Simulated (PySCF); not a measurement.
An unknown gives this computed stick spectrum. Level of theory: PySCF, TDDFT B3LYP/def2-SVPD, vertical, gas phase, core orbitals frozen in the response. Geometries: GFN2-xTB, one conformer each.

| state | ν̃ (cm⁻¹) | f | main configurations (H = HOMO, L = LUMO) |
| --- | --- | --- | --- |
| S1 | 48120 | 0.016 | H→L (98%) |
| S2 | 52340 | 0.0010 | H-1→L (91%) |
| S3 | 52990 | 0.0005 | H-2→L (95%) |
| S4 | 55090 | 0.0086 | H→L+1 (53%), H-3→L (23%), H→L+2 (19%) |
| S5 | 55650 | 0.017 | H-3→L (67%), H→L+1 (18%) |
| S6 | 56660 | 0.0027 | H→L+3 (75%), H→L+2 (15%) |
| S7 | 56870 | 0.012 | H→L+2 (56%), H→L+3 (20%), H→L+1 (20%) |
| S8 | 57410 | 0.0046 | H-1→L+2 (53%), H-1→L+1 (31%) |

Triplets computed (Tamm–Dancoff): 5.42, 6.02, 6.29 eV.

Question: Which candidate is it? All have the formula CH9ClO2Si3.
A. `CO[Si@@H]([SiH3])O[SiH2]Cl`
B. `C[Si@@H](O[SiH3])O[SiH2]Cl`
C. `CO[SiH2]O[SiH2][SiH2]Cl`

Answer: C. Its S1, at 5.97 eV, is the lowest among the candidates; the nearest of the others has S1 at 6.47 eV. S1 is HOMO→LUMO (98%). Löwdin shares by element: HOMO silicon 40% or more, chlorine 31%, oxygen 13% or more (atoms not listed hold the other 17%); LUMO silicon 50% or more, chlorine 11%, hydrogen 7% or more (atoms not listed hold the other 32%). At the same level the other candidates give, for their lowest levels:
- `C[Si@@H](O[SiH3])O[SiH2]Cl`: 6.99 eV (f 0.000); 7.35 eV (f 0.008); 7.54 eV (f 0.003); 7.64 eV (f 0.002); 7.69 eV (f 0.015); T1 6.79 eV; HOMO -8.14, LUMO -0.24 eV
- `CO[Si@@H]([SiH3])O[SiH2]Cl`: 6.47 eV (f 0.038); 6.71 eV (f 0.010); 7.08 eV (f 0.008); 7.22 eV (f 0.003); 7.33 eV (f 0.005); T1 5.80 eV; HOMO -7.83, LUMO -0.44 eV

Conformer computed: `[CH3:1][O:2][SiH2:3][O:4][SiH2:5][SiH2:6][Cl:7]`: C1–O2–Si3–O4 -179°, O2–Si3–O4–Si5 4°, Si3–O4–Si5–Si6 -5°, O4–Si5–Si6–Cl7 -178°.

Time and hardware: 3 timed runs behind this (TDDFT B3LYP/def2-SVPD; inputs of 16 atoms) took 98 s to 1.9 min of wall time each, on one thread of Arm Neoverse N1. The hosts were shared, so the times are rough.
